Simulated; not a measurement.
A set of 12 reactions (substitution), with CCSD(T)/CBS values in kJ/mol:

```tsv
reaction	ΔE
`O[CH2][Ga]([F])[Cl]` + `N[SiH2]F` → `OCN[SiH2]F` + `[F][GaH][Cl]`	21.8
`CC(=S)O[SiH2]O` + `C[SiH2]SS` → `C[SiH2]SSC` + `O[SiH2]OC=S`	16.2
`C[C@H]1N[Si@H]1C` + `NC[SeH]` → `C[Se]CN` + `CC1N[SiH2]1`	35.9
`F[C]1=[CH][AlH]1` + HBr → `Br[C]1=[CH][AlH]1` + H–F	-38.3
`C#C[O][SbH2]` + `[NH2][SnH3]` → `C#C[NH][SnH3]` + `[OH][SbH2]`	-32.9
`N=C(O)CCO` + HBr → `N=C(O)CBr` + CH₃OH	35.0
`CB(F)OC(C)=O` + `O[SiH2]F` → `CC(=O)O[SiH2]F` + `CB(O)F`	-21.4
`C=CCSC=C` + `OBS` → `C=CSBO` + `C=CSC`	21.2
`CN(C)B[SiH3]` + `C=[C]([AlH2])S` → `C=[C]([AlH2])SC` + `CNB[SiH3]`	-17.0
`CBCCF` + `[NH2][AlH2]` → `FC[NH][AlH2]` + `CBC`	7.0
`[SiH3][CH2][SnH2][Cl]` + `[OH][SbH2]` → `[SiH3]C[O][SbH2]` + `[Cl][SnH3]`	117.7
`CN[SiH2][SiH2]N` + `O[SiH2]CS` → `CSC[SiH2]O` + `N[SiH2][SiH2]N`	-37.2
```

Calculated with an electronic-structure code (gas phase, PBE0-D4/def2-TZVP geometries, no zero-point term in ΔE). CCSD(T)/CBS adds triple-zeta CCSD(T) − MP2 to the extrapolated MP2 energy (def2 sets, frozen cores). This one scheme is used for every species. Functionals use def2-TZVPP. def2 core potentials past Kr. For Br, Ga, Sb, Se, Sn outer-core shells are correlated without core-valence functions, which leaves a few kJ/mol of doubt a bond. Scalar relativity is left out up to krypton. Each species was taken in one conformer, which may not be the lowest.

(1) Give the mean, mean absolute and largest difference (level minus CCSD(T)/CBS, kJ/mol) for: PBE-D4, r2SCAN-D4, ωB97X-V, ωB97M-V, B2PLYP, PBE, r2SCAN, PBE0, HF/def2-TZVPP, MP2/def2-TZVPP, HF/def2-QZVPP, MP2/def2-QZVPP, HF/CBS(def2), CCSD/CBS(def2). (Best estimate.)

The largest T1 diagnostic in the set is 0.016, for `O[SiH2]OC=S` (customary mark 0.02).

CCSD(T)/CBS is a level of theory with its own doubt, and the functionals carry their triple-zeta basis error, so these figures describe this set and don't rank the functionals.

## Answers

(1) Computed: 
```
         level  mean  mean absolute  largest
        PBE-D4  -2.0            5.1    -15.8
     r2SCAN-D4  -0.5            4.0     13.8
       ωB97X-V   0.3            5.1     19.4
       ωB97M-V   0.8            4.4     16.9
        B2PLYP  -1.2            3.9    -10.7
           PBE  -2.1            6.1    -15.9
        r2SCAN  -0.7            4.2     14.6
          PBE0  -0.9            4.1     13.2
 HF/def2-TZVPP   0.5            7.8     23.9
MP2/def2-TZVPP  -1.1            2.4    -10.8
 HF/def2-QZVPP   0.5            7.8     24.3
MP2/def2-QZVPP  -1.4            3.0    -13.1
  HF/CBS(def2)   0.5            7.8     24.4
CCSD/CBS(def2)   0.7            1.1      3.1
```

Wall-clock times of runs on species here (2 to 15 atoms): PBE-D4/def2-TZVPP single point (46 runs), 0.2 to 12 s each on 2 to 4 threads, plus one NVIDIA H100 GPU for 5 of the runs; wB97X-V/def2-TZVPP single point (46 runs), 0.4 to 21 s each on 2 to 4 threads, plus one NVIDIA H100 GPU for 5 of the runs; PBE0-D4/def2-TZVP relaxation (46 runs), 0.76 s to 3.9 min each on 2 to 4 threads, plus one NVIDIA H100 GPU for 5 of the runs; PBE0-D4/def2-TZVP vibrational analysis (34 runs), 1.2 s to 4.9 min each on 2 to 4 threads, plus one NVIDIA H100 GPU for one of the runs. They ran on various AMD EPYC, Arm Neoverse and Intel Xeon processors (where recorded). Some hosts and some GPUs were shared, so the times are rough. The program was a development build.
